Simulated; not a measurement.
Q: The mean radii <r> (bohr) of the occupied orbitals of an atom or ion are listed with their occupations. Method: Dirac Kohn-Sham, BLYP, spin-unpolarised, spherical densities, finite nucleus; Fermi nuclear charge, rms radius of each element as measured or else 0.836 A^(1/3) + 0.57 fm; computed with a radial shooting solver on a logarithmic mesh with Libxc functionals.

| orbital | occ. | <r> |
|---|---|---|
| 1s1/2 | 2 | 0.01457 |
| 2s1/2 | 2 | 0.06046 |
| 2p1/2 | 2 | 0.04921 |
| 2p3/2 | 4 | 0.05889 |
| 3s1/2 | 2 | 0.1572 |
| 3p1/2 | 2 | 0.1480 |
| 3p3/2 | 4 | 0.1655 |
| 3d3/2 | 4 | 0.1431 |
| 3d5/2 | 6 | 0.1484 |
| 4s1/2 | 2 | 0.3438 |
| 4p1/2 | 2 | 0.3429 |
| 4p3/2 | 4 | 0.3786 |
| 4d3/2 | 4 | 0.3778 |
| 4d5/2 | 6 | 0.3888 |
| 4f5/2 | 6 | 0.3848 |
| 4f7/2 | 8 | 0.3904 |
| 5s1/2 | 2 | 0.7315 |
| 5p1/2 | 2 | 0.7665 |
| 5p3/2 | 4 | 0.8468 |
| 5d3/2 | 4 | 0.9691 |
| 5d5/2 | 6 | 0.9980 |
| 6s1/2 | 2 | 1.582 |
| 6p1/2 | 2 | 1.735 |

Name the element and its charge.

A: Z = 88, radium, charge +6: Ra6+ in [Hg] 6p(1/2: 2, 3/2: 0). The 1s radius gives Z: for a bare nucleus <r> = (2 gamma + 1)/(2Z) with gamma = sqrt(1 - (Z/c)^2), 0.01439 bohr for Z = 88, and screening makes it slightly larger (0.01457 here). The occupations add up to 82, and the charge is Z minus that.

Cost: the run behind this took 0.13 s on one thread (processor not recorded).
